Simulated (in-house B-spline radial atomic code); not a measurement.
## At VI (At5+): [Xe] 4f14 5d9 6s2 6f1 (an excited or competing configuration)

Computed with an all-electron radial atomic-structure program (B-spline basis): Dirac-Hartree-Fock, average of configuration, Fermi nucleus of rms radius 5.53912 fm.

Effective charges: Z_r = [3n² - l(l+1)]/(2<r>) from the radius, Z_e = n√(-2ε) from the energy, and Slater's rules. Values are occupation-weighted means over j. An effective charge above Z reflects the relativistic contraction of the inner shells.

| shell | electrons | ε (eV) | <r> (bohr) | Z_r | Z_e | Slater |
| --- | --- | --- | --- | --- | --- | --- |
| 1s | 2 | -96454 | 0.01529 | 98.11 | 84.20 | 84.70 |
| 2s | 2 | -17699 | 0.06356 | 94.40 | 72.13 | 80.85 |
| 2p | 6 | -15257 | 0.0582 | 85.91 | 66.97 | 80.85 |
| 3s | 2 | -4445.7 | 0.1651 | 81.79 | 54.23 | 73.75 |
| 3p | 6 | -3731.6 | 0.1671 | 74.81 | 49.68 | 73.75 |
| 3d | 10 | -2947.4 | 0.1529 | 68.66 | 44.15 | 63.85 |
| 4s | 2 | -1140.9 | 0.3628 | 66.15 | 36.63 | 57.25 |
| 4p | 6 | -900.07 | 0.3856 | 59.64 | 32.53 | 57.25 |
| 4d | 10 | -605.18 | 0.4055 | 51.79 | 26.68 | 45.85 |
| 4f | 14 | -291.66 | 0.4163 | 43.24 | 18.52 | 34.45 |
| 5s | 2 | -279.65 | 0.7926 | 47.31 | 22.67 | 27.35 |
| 5p | 6 | -205.84 | 0.8893 | 41.04 | 19.45 | 27.35 |
| 5d | 9 | -114.82 | 1.079 | 31.96 | 14.53 | 14.20 |
| 6s | 2 | -79.63 | 1.747 | 30.90 | 14.52 | 10.20 |
| 6f | 1 | -23.241 | 4.259 | 11.27 | 7.84 | 6.00 |

The least bound orbital is 6f7/2 at -23.21 eV, and it is also the most diffuse (<r> = 4.267 bohr). The part-filled 5d shell lies below the filled 6s shell in orbital energy.

Spin-orbit splittings of the orbital energies (j = l + 1/2 above j = l - 1/2 when positive): 2p 2604 eV, 3p 594 eV, 3d 123.8 eV, 4p 150.3 eV, 4d 28.3 eV, 4f 6.681 eV, 5p 31.07 eV, 5d 4.297 eV, 6f 0.06325 eV.

For the 1s electron the small component carries 10.6 % of the norm, the zero-frequency Breit interaction raises the level by 388.3 eV, self-energy by 255.9 eV, and vacuum polarisation lowers it by 57.18 eV.

Timing: the calculation behind this took 3.5 s of wall time on one thread (processor not recorded).
